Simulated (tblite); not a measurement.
Compound: C6H11BF2Se.
Atom-mapped SMILES: `[CH3:1][C@@H:2]1[CH2:3][CH2:4][C@@H:5]([B:6]([F:7])[F:8])[CH2:9][Se:10]1` (hydrogens: H11, H12, H13 on C1; H14 on C2; H15, H16 on C3; H17, H18 on C4; H19 on C5; H20, H21 on C9)

Computed with GFN2-xTB (tblite), gas phase: L-BFGS steps from a force-field or distance-geometry start until the largest atomic force falls under 0.01 eV/Å.

Step 3: E = -882.5601 eV
```
atom  x, y, z in Å  |  force x, y, z in eV/Å
C1     -2.9605    0.6050    0.3006    0.109  -0.051  -0.041
C2     -1.4584    0.5473    0.0725   -0.068   0.014   0.046
C3     -0.9315   -0.8811    0.0404    0.108   0.065  -0.048
C4      0.5464   -0.9711   -0.3547    0.037   0.109   0.079
C5      1.5000   -0.3137    0.6783   -0.101   0.004  -0.031
B6      3.0316   -0.5636    0.2789   -0.592   0.098   0.170
F7      3.8284   -1.2358    1.0888    0.162   0.204  -0.469
F8      3.5169   -0.0984   -0.8579    0.250  -0.259   0.344
C9      1.2293    1.1971    0.7999    0.042  -0.204  -0.031
Se10   -0.5574    1.5446    1.5386    0.094   0.045  -0.113
H11    -3.4669    0.0983   -0.5164   -0.115  -0.023  -0.015
H12    -3.2189    0.1173    1.2387   -0.026  -0.008  -0.013
H13    -3.2988    1.6382    0.3423   -0.018   0.007   0.002
H14    -1.2024    1.0686   -0.8616    0.022  -0.055   0.151
H15    -1.5167   -1.4370   -0.6980    0.014  -0.036   0.014
H16    -1.0842   -1.3589    1.0146    0.010   0.093  -0.075
H17     0.8129   -2.0253   -0.4494    0.027  -0.017   0.002
H18     0.6889   -0.5060   -1.3381    0.021  -0.001   0.173
H19     1.3036   -0.7687    1.6628    0.013   0.061  -0.196
H20     1.2939    1.6903   -0.1731   -0.018  -0.034   0.031
H21     1.9350    1.6700    1.4826    0.029  -0.011   0.018
```

Step 4: E = -882.5800 eV
```
atom  x, y, z in Å  |  force x, y, z in eV/Å
C1     -2.9595    0.6043    0.2998    0.030  -0.033  -0.026
C2     -1.4602    0.5465    0.0730    0.016   0.026   0.052
C3     -0.9299   -0.8795    0.0394    0.056   0.029  -0.032
C4      0.5472   -0.9698   -0.3527    0.000   0.031   0.028
C5      1.4998   -0.3140    0.6771   -0.218   0.023   0.007
B6      3.0187   -0.5612    0.2825   -0.195   0.025   0.058
F7      3.8313   -1.2311    1.0784    0.095   0.163  -0.349
F8      3.5217   -0.1043   -0.8496    0.160  -0.186   0.263
C9      1.2308    1.1933    0.7993    0.014  -0.068  -0.009
Se10   -0.5553    1.5458    1.5364    0.068   0.040  -0.083
H11    -3.4687    0.0983   -0.5158   -0.106  -0.027  -0.025
H12    -3.2190    0.1176    1.2375   -0.029  -0.023   0.010
H13    -3.2988    1.6373    0.3424   -0.011   0.008  -0.001
H14    -1.2019    1.0673   -0.8581    0.024  -0.020   0.086
H15    -1.5161   -1.4374   -0.6972    0.026  -0.028   0.003
H16    -1.0838   -1.3566    1.0121    0.007   0.066  -0.024
H17     0.8133   -2.0248   -0.4494    0.019   0.001   0.012
H18     0.6893   -0.5062   -1.3342    0.035   0.032   0.099
H19     1.3037   -0.7672    1.6583   -0.015   0.010  -0.081
H20     1.2934    1.6893   -0.1718   -0.004  -0.036   0.008
H21     1.9350    1.6695    1.4825    0.025  -0.033   0.006
```

Step 5: E = -882.5922 eV
```
atom  x, y, z in Å  |  force x, y, z in eV/Å
C1     -2.9588    0.6030    0.2986   -0.041  -0.017  -0.002
C2     -1.4612    0.5459    0.0745    0.064   0.024   0.037
C3     -0.9278   -0.8775    0.0378   -0.022  -0.020  -0.001
C4      0.5477   -0.9689   -0.3504   -0.057  -0.034  -0.036
C5      1.4947   -0.3137    0.6761   -0.181   0.024   0.030
B6      3.0041   -0.5587    0.2866    0.120  -0.034  -0.039
F7      3.8359   -1.2233    1.0614    0.076   0.033  -0.089
F8      3.5294   -0.1137   -0.8364    0.074  -0.034   0.033
C9      1.2326    1.1892    0.7988   -0.042   0.081   0.010
Se10   -0.5519    1.5479    1.5327    0.014   0.050  -0.024
H11    -3.4724    0.0979   -0.5156   -0.072  -0.022  -0.021
H12    -3.2197    0.1175    1.2363   -0.029  -0.031   0.021
H13    -3.2989    1.6362    0.3423   -0.003   0.004  -0.005
H14    -1.2008    1.0659   -0.8531    0.029   0.028   0.000
H15    -1.5148   -1.4382   -0.6961    0.029  -0.016  -0.014
H16    -1.0832   -1.3529    1.0092    0.003   0.028   0.035
H17     0.8141   -2.0240   -0.4491    0.014   0.003   0.020
H18     0.6906   -0.5053   -1.3287    0.047   0.067   0.000
H19     1.3032   -0.7658    1.6529   -0.070  -0.053   0.079
H20     1.2929    1.6875   -0.1705    0.018  -0.029  -0.030
H21     1.9354    1.6681    1.4823    0.029  -0.052  -0.001
```

Step 6: E = -882.5940 eV
```
atom  x, y, z in Å  |  force x, y, z in eV/Å
C1     -2.9592    0.6026    0.2985   -0.034  -0.014   0.000
C2     -1.4605    0.5462    0.0753    0.029   0.012   0.016
C3     -0.9278   -0.8776    0.0376   -0.032  -0.016   0.005
C4      0.5469   -0.9691   -0.3506   -0.047  -0.023  -0.031
C5      1.4914   -0.3133    0.6765   -0.081   0.004   0.031
B6      3.0035   -0.5588    0.2866    0.078  -0.024  -0.032
F7      3.8379   -1.2220    1.0582    0.078   0.005  -0.039
F8      3.5317   -0.1153   -0.8346    0.061  -0.006  -0.013
C9      1.2322    1.1898    0.7989   -0.041   0.066   0.008
Se10   -0.5513    1.5489    1.5318   -0.004   0.058  -0.008
H11    -3.4740    0.0975   -0.5159   -0.052  -0.012  -0.006
H12    -3.2203    0.1170    1.2365   -0.025  -0.025   0.009
H13    -3.2990    1.6362    0.3423   -0.002  -0.007  -0.005
H14    -1.2003    1.0661   -0.8525    0.027   0.028  -0.003
H15    -1.5142   -1.4385   -0.6963    0.018  -0.014  -0.015
H16    -1.0831   -1.3520    1.0094    0.003   0.022   0.034
H17     0.8144   -2.0239   -0.4488    0.011   0.001   0.016
H18     0.6914   -0.5043   -1.3279    0.040   0.060  -0.007
H19     1.3021   -0.7665    1.6534   -0.077  -0.045   0.073
H20     1.2931    1.6868   -0.1708    0.021  -0.022  -0.034
H21     1.9359    1.6671    1.4823    0.028  -0.049  -0.001
```

**Question.** Estimate the geometry and energy of step 7. (The exact step hangs on the optimiser's Hessian estimate; all steps are aligned on step 6, rigid shifts and turns removed.)

**Answer.** E = -882.5962 eV, largest force 0.085 eV/Å
```
atom  x, y, z in Å  |  force x, y, z in eV/Å
C1     -2.9603    0.6016    0.2982   -0.011  -0.008   0.001
C2     -1.4591    0.5470    0.0765   -0.045  -0.009  -0.024
C3     -0.9286   -0.8780    0.0374   -0.026   0.002   0.009
C4      0.5448   -0.9698   -0.3517    0.002   0.013   0.001
C5      1.4859   -0.3129    0.6777    0.075  -0.029   0.029
B6      3.0037   -0.5594    0.2861    0.007  -0.005  -0.009
F7      3.8429   -1.2206    1.0534    0.055  -0.017   0.011
F8      3.5364   -0.1172   -0.8331    0.023   0.020  -0.044
C9      1.2305    1.1920    0.7991   -0.013  -0.003  -0.002
Se10   -0.5507    1.5519    1.5306   -0.032   0.065   0.011
H11    -3.4774    0.0967   -0.5165   -0.015   0.005   0.021
H12    -3.2216    0.1157    1.2370   -0.016  -0.010  -0.016
H13    -3.2992    1.6360    0.3420   -0.003  -0.023  -0.003
H14    -1.1988    1.0672   -0.8517    0.018   0.019   0.007
H15    -1.5132   -1.4394   -0.6969   -0.009  -0.011  -0.010
H16    -1.0829   -1.3504    1.0106    0.001   0.012   0.021
H17     0.8152   -2.0238   -0.4480    0.003   0.002   0.002
H18     0.6936   -0.5013   -1.3272    0.019   0.035   0.000
H19     1.2986   -0.7684    1.6558   -0.074  -0.013   0.024
H20     1.2940    1.6855   -0.1722    0.020  -0.011  -0.026
H21     1.9375    1.6647    1.4823    0.019  -0.034  -0.004
```

The energy changes by -0.0022 eV. The first-order estimate −F·Δx gives -0.0036 eV and the mean of the old and new forces, exact on a quadratic surface, -0.0022 eV. The step makes an angle of 28° with the force vector and moves no atom by more than 0.007 Å.

What follows is the cost of the whole relaxation. The run took 0.32 s wall on one thread, Arm Neoverse V1 (aarch64), on a shared host.
